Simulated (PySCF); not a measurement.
C3H2F6O.
InChI=1S/C3H2F6O/c4-2(5,6)1(10)3(7,8)9/h1,10H

Torsions of this conformer, `[OH:1][CH:2]([C:3]([F:4])([F:5])[F:6])[C:7]([F:8])([F:9])[F:10]`: O1–C2–C3–F4 -169°, O1–C2–C7–F8 -176°, H–O1–C2–C3 58°.

The closed-shell ground state was solved at several levels (PySCF, density fitting, gas phase, non-relativistic). Isolated species at its PBE0-D3(BJ)/def2-SVP geometry (one conformer only).

```
        level  basis functions  HOMO (eV)  LUMO (eV)  gap (eV)  dipole (D)
PBE0/pcSseg-1              180      -9.42       0.76     10.18        2.46
  B3LYP/pcJ-1              290      -9.12       0.40      9.52        2.49
 KT2/pcSseg-1              180      -7.75      -0.31      7.44        2.28
```

(1) What might wB97X-D/def2-SVPD (237 basis functions) give for the same quantities?

(2) Over all these levels, which gives the widest orbital gap and which the narrowest?

(3) How far do the dipole and the HOMO energy spread over the levels?

## Answers

(1) HOMO -11.56 eV, LUMO 1.72 eV, gap 13.28 eV, dipole 2.48 D.

(2) wB97X-D/def2-SVPD (range-separated hybrid) has the widest, 13.28 eV, and KT2/pcSseg-1 (GGA) the narrowest, 7.44 eV. Functional and basis both differ between the two, so the spread mixes both effects.

(3) The dipole runs from 2.28 to 2.49 D (mean 2.43 D) and the HOMO from -11.56 to -7.75 eV.

Wall-clock times with 12 atoms in the input: PBE0/pcSseg-1 NMR shielding, 24 s; KT2/pcSseg-1 NMR shielding, 31 s; B3LYP/pcJ-1 indirect spin-spin coupling, 1.7 min; TDDFT wB97X-D/def2-SVPD, 2 min. They ran on one thread (processor not recorded). Each time covers all that its run computed.
